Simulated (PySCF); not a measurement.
**Highest orbital energy against ionisation energy along the 6p block**

Calculated with PySCF 2.14, no spin-orbit coupling. Each cell gives −ε(HOMO) / ΔSCF in eV; NIST values include spin-orbit coupling, (s) semi-empirical, (t) theoretical.

| species | UHF | LDA | PBE | PBE0 | r2SCAN | NIST (lowest levels) |
| --- | --- | --- | --- | --- | --- | --- |
| Tl²⁺ (x2c-TZVPPall with one added diffuse shell each of s, p, d, f type, spin-free X2C) | 28.475 / 28.220 | 26.208 / 30.844 | 25.815 / 30.379 | 26.693 / 30.018 | 26.137 / 30.257 | 29.852 |
| Pb²⁺ (x2c-TZVPPall with one added diffuse shell each of s, p, d, f type, spin-free X2C) | 30.170 / 29.834 | 27.877 / 32.681 | 27.451 / 32.180 | 28.388 / 31.824 | 27.656 / 31.963 | 31.937 |
| Bi²⁺ (x2c-TZVPPall with one added diffuse shell each of s, p, d, f type, spin-free X2C) | 23.372 / 23.099 | 19.777 / 23.967 | 19.646 / 23.715 | 20.758 / 23.740 | 19.976 / 23.800 | 25.571 |
| Po²⁺ (x2c-TZVPPall with one added diffuse shell each of s, p, d, f type, spin-free X2C) | 26.005 / 25.655 | 21.994 / 26.436 | 21.869 / 26.180 | 23.097 / 26.247 | 22.263 / 26.328 | 27.3 ± 0.7 (s) |
| At²⁺ (x2c-TZVPPall with one added diffuse shell each of s, p, d, f type, spin-free X2C) | 28.685 / 28.267 | 24.210 / 28.897 | 24.104 / 28.660 | 25.459 / 28.780 | 24.593 / 28.908 | 26.58 ± 0.05 (s) |
| Rn²⁺ (x2c-TZVPPall with one added diffuse shell each of s, p, d, f type, spin-free X2C) | 28.169 / 27.549 | 24.423 / 29.074 | 24.189 / 28.689 | 25.457 / 28.700 | 24.457 / 28.617 | 29.4 ± 1 (s) |

Question: How far is −ε(HOMO) from ΔSCF on average for each method, and why?

Answer: UHF 0.38 eV; LDA -4.57 eV; PBE -4.45 eV; PBE0 -3.24 eV; r2SCAN -4.13 eV. Hartree-Fock orbital energies lack relaxation and so exceed the ΔSCF value; semilocal functionals have convex E(N) from self-interaction, so their HOMO lies far too high; exact exchange moves hybrids part of the way back.
